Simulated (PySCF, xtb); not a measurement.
Si(Cl)(Me)2(NH2) (C2H8ClNSi), SMILES Cl[Si](C)(N)C. One conformer was computed; it need not be the lowest.

Harmonic wavenumbers (cm⁻¹) from GFN2-xTB (xtb) at its own minimum, in rising order: 91, 105, 137, 145, 179, 202, 214, 230, 444, 458, 675, 746, 783, 799, 818, 833, 864, 921, 1379, 1381, 1482, 1483, 1487, 1487, 1510, 3035, 3040, 3045, 3047, 3050, 3051, 3478, 3520.

What does PBE-D3(BJ)/def2-SVP (PySCF) give at its own minimum? (An estimate is asked for; the answer gives what the named calculation found.)

140, 151, 166, 167, 225, 232, 245, 295, 462, 494, 643, 672, 706, 751, 768, 817, 876, 882, 1218, 1222, 1374, 1378, 1382, 1388, 1502, 2979, 2980, 3079, 3080, 3085, 3086, 3472, 3563. Paired by order, the mean absolute difference is 54 cm⁻¹ and the zero-point energies are 63.1 and 62.2 kcal/mol.
